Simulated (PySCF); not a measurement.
## J couplings in C2H8BN

Cartesian coordinates in Å; atom numbers follow the order of the lines, from 1:
```xyz
12

B    -0.537    1.213   -0.130
N     0.205    0.199   -0.727
C     1.647    0.128   -0.659
C    -0.392   -0.884   -1.472
H    -1.742    1.198   -0.233
H     0.043    2.084    0.479
H     1.977   -0.812   -0.181
H     2.038    0.972   -0.077
H     2.095    0.158   -1.668
H    -1.484   -0.777   -1.483
H    -0.029   -0.898   -2.515
H    -0.140   -1.862   -1.024
```

Method: B3LYP/pcJ-1 (spin–dipole term only in couplings to heteroatoms)//PBE0-D3(BJ)/def2-SVP, PySCF 2.14; isolated molecule, single conformer, non-relativistic. Couplings are averaged over pairs made equivalent by symmetry, fast rotation or ring inversion, so a value needn't be that of the named pair in this geometry, while other rotamers aren't included; one pair stands for each set, and the list holds those of at least 1.5 Hz over up to four bonds.

Isotopes: 11B, 1H, 13C, 15N.

```
   pair  bonds  J (Hz)
 B1, N2      1   -31.1
 B1, H5      1       ?
 N2, C3      1   -10.5
 C3, H7      1       ?
 B1, C3      2       ?
 N2, H5      2    -2.6
 C3, C4      2       ?
 H5, H6      2    10.2
 H7, H8      2   -13.3
 B1, H7      3     3.2
 C3, H5      3     8.4
C3, H10      3     4.7
```

**Question.** Estimate the withheld couplings, with signs.

**Answer.** 
- 1J(B1,H5) = 141.5 Hz (bond length 1.210 Å)
- 1J(C3,H7) = 140.9 Hz (bond length 1.105 Å, sp3 carbon)
- 2J(B1,C3) = 3.8 Hz (angle at N2 123°)
- 2J(C3,C4) = 2.6 Hz (angle at N2 114°)

Time and hardware: the B3LYP/pcJ-1 indirect spin-spin coupling run behind this (12 atoms in its input) took 20 s on one thread of Intel Xeon at 2.7 GHz, with a peak memory of 0.91 GiB. The host was shared with other jobs, which can slow a run.
